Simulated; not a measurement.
Saddle point of CH$_{10}$AlNSi, singlet (CH₆AlN ([CH3][AlH][NH2]) + SiH₄ → CH₈AlNSi ([CH3][Al]([NH2])[SiH3]) + H₂; bonds formed: Al1–Si6, H2–H5; bonds broken: Al1–H2, H5–Si6), PBE0-D4/def2-TZVP structure:

```
14
angstrom
Al -0.2881 0.3068 0.5588
H -1.6721 0.9378 -0.2622
C 1.1605 1.6048 0.5354
N -0.8574 -0.7966 1.8297
H -1.1639 0.2205 -0.8886
Si 0.0080 -1.0932 -1.6630
H 1.2074 2.1302 -0.4217
H 2.1270 1.1218 0.7002
H 1.0246 2.3481 1.3256
H -1.7914 -0.8033 2.2036
H -0.3557 -1.6116 2.1406
H -1.0686 -2.0178 -2.1156
H 1.0962 -1.9440 -1.0863
H 0.5736 -0.4033 -2.8564
```

Energies are electronic, without zero-point energy. Barriers and step energies count from the start structure reached by relaxing down the imaginary mode; all methods use the PBE0-D4 structures, on which another method's saddle can fall below an end. Computed with an electronic-structure code (basis: def2-TZVPP, with def2-QZVPP for the basis limit); correlated methods freeze the cores. B3LYP uses VWN-RPA correlation. Extrapolation: Hartree–Fock as exp(−7.88 √X), correlation as X^−2.97.

```csv
method,barrier (eV),step energy (eV)
SPW92,?,0.205
PBE-D4,1.205,0.104
BLYP-D4,1.453,0.206
r2SCAN-D4,1.337,0.193
B97M-V,1.458,0.329
PBE0-D4,?,0.161
B3LYP-D4,1.570,0.246
r2SCAN0-D4,?,0.227
BHLYP-D4,1.797,0.321
CAM-B3LYP-D4,1.679,0.298
wB97X-V,1.683,0.248
wB97M-V,1.687,0.305
B2PLYP,1.657,0.238
PBE-QIDH,1.584,0.216
RPA on PBE,1.704,0.235
HF,2.283,0.377
MP2,1.717,0.247
CCSD,1.787,0.254
CCSD(T),1.693,0.226
```

(1) Fill in the withheld barriers. (An estimate is asked for; the value comes from the calculation.)

The T1 diagnostic stays at or below 0.013.

Results:

(1) The calculation gives: SPW92 1.019; r2SCAN0-D4 1.474; PBE0-D4 1.376 eV. Each is the energy of the saddle less that of the start structure, by the same method.

For comparison, the barrier by CCSD(T) at an estimated basis limit (MP2 extrapolated from triple and quadruple zeta, plus CCSD(T) − MP2 in triple zeta) is 1.660 eV.

Labels in which every atom is bracketed show which atoms are joined, not bond orders.

For scale, one of the runs: CCSD(T)/def2-TZVPP, 286 basis functions, launched by `dft run in.yaml --threads 8 --pin off --events-out ev --progress --plain --max-ram 19148MiB`. Hardware: 8 CPU threads of an AMD EPYC 7R43, shared host. Wall time 98 s; peak host memory 8.1 GiB.
